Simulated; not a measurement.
Reaction (substitution at a C–Br bond): `B[SiH2]CBr` + `[SiH3]S` → `B[SiH2]CS[SiH3]` + HBr

Computed with an electronic-structure code on PBE0-D4/def2-TZVP structures; ΔE is electronic, products minus reactants. CCSD(T)/CBS is the MP2 limit (def2-TZVPP, def2-QZVPP) plus CCSD(T) − MP2 in def2-TZVPP, frozen cores. Functionals use def2-TZVPP. B3LYP here is the variant with VWN-RPA as its local correlation; programs differ in this. For Br outer-core shells are correlated without core-valence functions, which leaves a few kJ/mol of doubt a bond. Scalar relativity is left out up to krypton. Each species was taken in one conformer, which may not be the lowest.

```tsv
level	ΔE (kJ/mol)	difference from CCSD(T)/CBS
PBE-D4	-4.9	-3.4
r2SCAN-D4	-2.0	-0.5
PBE0-D4	-4.6	-3.1
ωB97X-V	-0.9	0.6
B2PLYP	3.6	5.1
PBE	1.1	2.6
r2SCAN	0.0	1.5
PBE0	1.0	2.5
B3LYP	6.6	8.1
HF/def2-TZVPP	11.2	12.7
SCS-MP2/def2-TZVPP	2.2	3.7
CCSD/def2-TZVPP	2.4	3.9
HF/def2-QZVPP	10.9	12.4
MP2/def2-QZVPP	-2.4	-0.9
SCS-MP2/def2-QZVPP	1.1	2.6
CCSD/CBS(def2)	0.6	2.1
CCSD(T)/CBS	-1.5	0
```

Largest T1 diagnostic among the species: 0.012.

The D4 term adds −9.4 kJ/mol with B3LYP and −5.5 kJ/mol with PBE0; it sums over pairs of atoms, weighted by their polarisabilities, and B3LYP, whose exchange is more repulsive, gets the larger term. In def2-TZVPP, CCSD(T) changes the Hartree–Fock value by −10.9 kJ/mol (the triples alone add −2.1 kJ/mol) and MP2 changes it by −12.4 kJ/mol.

CCSD(T)/CBS has its own doubt, a few kJ/mol and more with outer-core shells, so smaller differences from it don't rank the levels.

Wall-clock times of runs on species here (2 to 14 atoms): PBE-D4/def2-TZVPP single point (4 runs), 0.55 to 3.2 s each; wB97X-V/def2-TZVPP single point (4 runs), 1.1 to 11 s each; PBE0-D4/def2-TZVP relaxation (4 runs), 2.5 to 66 s each; CCSD(T)/def2-TZVPP single point (4 runs), 0.89 s to 13 min each. They ran on 2 to 4 threads of AMD EPYC 7R13 or Arm Neoverse V2 (where recorded). Some hosts were shared, and the program was a development build.
